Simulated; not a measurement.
[W(SMe)(CO)5]- (C6H3O5SW⁻). The state is a triplet with charge -1. Geometry r2SCAN-D4/def2-SVP; atoms count from 1.

```xyz
16

W     0.418    0.378    0.599
S    -0.537   -1.880   -0.089
C    -1.340   -1.650   -1.709
H    -2.137   -0.892   -1.630
H    -1.772   -2.601   -2.058
H    -0.604   -1.290   -2.446
C     1.185    2.147    1.174
O     1.625    3.175    1.497
C     2.122   -0.614    1.239
O     3.090   -1.145    1.621
C    -1.322    1.278   -0.067
O    -2.298    1.789   -0.463
C    -0.304    0.025    2.510
O    -0.689   -0.153    3.599
C     1.099    0.640   -1.338
O     1.466    0.795   -2.439
```

In the def2 sets W takes a core potential; there is no spin–orbit coupling. The highest occupied level of the charge -1 triplet lies above zero (up to 0.79 eV). The electron is either unbound and held by the finite basis, or the level is raised by self-interaction error.

Q: Estimate the Mulliken populations from the PBE0/def2-SVP orbitals of the program.

A: 
```json
{"atom": "W1", "charge (e)": "-0.39", "spin (α − β)": "0.34", "d electrons": "5.29"}
{"atom": "S2", "charge (e)": "-0.15", "spin (α − β)": "0.52", "d electrons": "–"}
{"atom": "C3", "charge (e)": "-0.17", "spin (α − β)": "-0.01", "d electrons": "–"}
{"atom": "H4", "charge (e)": "0.08", "spin (α − β)": "0.01", "d electrons": "–"}
{"atom": "H5", "charge (e)": "0.04", "spin (α − β)": "0.00", "d electrons": "–"}
{"atom": "H6", "charge (e)": "0.08", "spin (α − β)": "0.01", "d electrons": "–"}
{"atom": "C7", "charge (e)": "-0.01", "spin (α − β)": "0.05", "d electrons": "–"}
{"atom": "O8", "charge (e)": "-0.16", "spin (α − β)": "0.07", "d electrons": "–"}
{"atom": "C9", "charge (e)": "0.10", "spin (α − β)": "0.16", "d electrons": "–"}
{"atom": "O10", "charge (e)": "-0.17", "spin (α − β)": "0.07", "d electrons": "–"}
{"atom": "C11", "charge (e)": "0.09", "spin (α − β)": "0.18", "d electrons": "–"}
{"atom": "O12", "charge (e)": "-0.18", "spin (α − β)": "0.08", "d electrons": "–"}
{"atom": "C13", "charge (e)": "0.10", "spin (α − β)": "0.16", "d electrons": "–"}
{"atom": "O14", "charge (e)": "-0.17", "spin (α − β)": "0.07", "d electrons": "–"}
{"atom": "C15", "charge (e)": "0.09", "spin (α − β)": "0.18", "d electrons": "–"}
{"atom": "O16", "charge (e)": "-0.18", "spin (α − β)": "0.08", "d electrons": "–"}
```
Mulliken values depend strongly on the basis.

Q: Where does the spin sit?

A: Summed by element: W 0.34, S 0.52, C 0.74, H 0.02, O 0.38, of 2 unpaired in all. Largest on single atoms: S2 0.52, W1 0.34, C15 0.18.

Q: And the Mayer bond orders between heavy atoms (over 0.3)?

A: W1–S2 0.91 (2.55 Å); W1–C7 0.95 (2.01 Å); W1–C9 0.90 (2.07 Å); W1–C11 0.92 (2.07 Å); W1–C13 0.90 (2.07 Å); W1–C15 0.91 (2.07 Å); S2–C3 1.01 (1.82 Å); C7–O8 2.25 (1.16 Å); C9–O10 2.23 (1.17 Å); C11–O12 2.20 (1.17 Å); C13–O14 2.23 (1.17 Å); C15–O16 2.20 (1.17 Å).
